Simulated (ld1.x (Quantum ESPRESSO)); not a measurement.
Scattering properties, ultrasoft potential for strontium (Sr)

- Element: Sr (Z = 38)
- Generator: ld1.x (Quantum ESPRESSO) 7.5
- Type: ultrasoft
- Functional: BLYP
- Relativity: scalar-relativistic
- Frozen core: [Ar] 3d10 4s2
- Valence charge: 8
- Reference configuration: 4p6 4d0 5s0 5p0 (charge +2)
- Partial waves: 5s (bound, empty): rcut 2.60, rcutus 2.90 bohr; 5s channel at -0.15 Ry: rcut 2.60, rcutus 2.90 bohr; 4p (bound): rcut 2.15, rcutus 2.30 bohr; 5p (bound, empty): rcut 2.15, rcutus 2.30 bohr; 4d (bound, empty): rcut 1.85, rcutus 2.25 bohr; 4d channel at -0.65 Ry: rcut 1.85, rcutus 2.25 bohr
- Local potential: all-electron potential smoothed inside 1.75 bohr (lloc = -1)
- Core correction: none
- Augmentation charge: PSQ, inside the norm-conserving radii

The phase is arctan(r·u′/u) with u = r·R(r), unwrapped; energies in Ry, scanned from -5 to 5 Ry. A pole is an energy at which the radial function vanishes at the test radius. The pseudo phase is shifted by a multiple of π to meet the all-electron one at the reference energy, and phase errors are pseudo minus all-electron; the curves can meet again beyond the range given. Levels narrower than the energy grid can be missing from the lists of poles.

| channel | radius (bohr) | reference energy (Ry) | poles, all-electron | poles, pseudo | unbroken range about the reference energy with phases within 0.05 rad | phase error 1 Ry above the reference energy (rad) |
| --- | --- | --- | --- | --- | --- | --- |
| s | 3.14 | -1.02 | -3.98, 0.98 | 0.91 | -3.8 to 3.5 | -0.001 |
| p | 3.14 | -0.74 | -2.58, 1.94 | -2.58, 1.96 | below 4.2 | +0.001 |
| d | 3.14 | -0.98 | -0.48, 3.75 | -0.48, 3.27 | below 1.2 | -0.000 |

The ghost test of this file was not conclusive. Its overlap operator is not positive definite in a basis up to 400 Ry (lowest eigenvalue s -0.09, p -0.07), so the file is unfit for use: the generalised eigenproblem breaks down once the basis is large enough, and its test numbers describe a broken file.

Phases in the p channel:

```tsv
E (Ry)	all-electron	pseudo
-5.00	1.399	1.399
-4.48	1.382	1.382
-3.96	1.359	1.359
-3.44	1.316	1.316
-2.92	1.118	1.118
-2.40	-1.703	-1.703
-1.88	-1.825	-1.825
-1.36	-1.937	-1.937
-0.84	-2.173	-2.173
-0.32	-3.039	-3.038
0.20	-4.188	-4.187
0.72	-4.502	-4.501
1.24	-4.624	-4.623
1.76	-4.693	-4.691
2.28	-4.745	-4.742
2.80	-4.792	-4.787
3.32	-4.846	-4.836
3.84	-4.928	-4.905
4.36	-5.100	-5.028
4.88	-5.784	-5.377
```

Time and hardware: the calculation behind this took 1.1 s (wall time) on one thread (processor not recorded).
